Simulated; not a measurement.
Values are calculated unless marked as measured or tabulated.
Valence configurations of neutral americium (all share [Rn]). Level of theory: Dirac Kohn-Sham, PBE, spin-unpolarised, spherical densities, finite nucleus; open shells are shared between the two j in proportion to 2j + 1; Fermi nuclear charge, rms radius 5.9048 fm (a radial shooting solver on a logarithmic mesh with Libxc functionals). Energies are relative to 5f7 7s2; eigenvalues in eV.

valence      E (eV)  e(5f5/2)  e(5f7/2)  e(6d3/2)  e(6d5/2)  e(7p1/2)
5f7 7s2       0.000    -3.117    -1.964         -         -         -
5f6 6d1 7s2   2.453    -6.564    -5.319    -2.466    -1.910         -
5f5 7s2 7p2  12.910   -15.609   -14.253         -         -    -3.659
5f6 7s2 7p1   3.813    -9.083    -7.827         -         -    -2.566
5f7 6d1 7s1   2.687    -2.717    -1.568    -1.285    -0.913         -
5f7 7s1 7p1   3.000    -4.629    -3.471         -         -    -2.116
5f5 7s1 7p3  17.544   -16.901   -15.542         -         -    -4.207
5f6 7s1 7p2   7.636   -10.470    -9.210         -         -    -3.187

NIST lists [Rn] 5f7 7s2 as the ground configuration; this level of theory agrees among the configurations tried. The energies are those of spherical spin-averaged densities, not of single terms. No valid solution was reached for [Rn] 5f9; [Rn] 5f8 7s1.

Cost: 10 timed runs behind this (2 unconverged or failed) lasted 0.22 to 2.2 s of wall time each (median 0.23 s), on one thread (processor not recorded).
